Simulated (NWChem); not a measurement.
System: BH2OF3; SMILES of its parts FB(F)F.O

```xyz
7

B     -0.0011     0.2612     0.0285
F      1.0950     0.3019     0.8219
F     -1.1939     0.3157     0.6654
F      0.0845     0.8982    -1.1443
O      0.0172    -1.4313    -0.4224
H     -0.7691    -1.8238    -0.0159
H      0.7846    -1.8209     0.0211
```
Atoms are numbered in this order, from 1.

Level: PBE0/def2-SVP (NWChem), optimised geometry, unscaled harmonic frequencies. 

| frequency (cm⁻¹) | IR intensity (km/mol) |
|---|---|
| 124 | 67.0 |
| 281 | 2.7 |
| 285 | 14.3 |
| 331 | 40.0 |
| 461 | 7.6 |
| 462 | 39.7 |
| 624 | 425.1 |
| 654 | 57.7 |
| 743 | 0.3 |
| 867 | 118.4 |
| 1338 | 374.4 |
| 1373 | 422.7 |
| 1603 | 86.8 |
| 3806 | 83.1 |
| 3903 | 190.1 |

* **zero-point energy**: 24.1 kcal/mol
* **thermal correction to the enthalpy at 298.15 K (with zero-point energy)**: 28.3 kcal/mol
* **heat capacity Cv**: 19.1 cal/(mol K)
* **entropy at 298.15 K and 1 atm (symmetry number 1)**: 74.8 cal/(mol K)
* **dipole moment**: 4.73 D

Rigid rotor and harmonic oscillator.
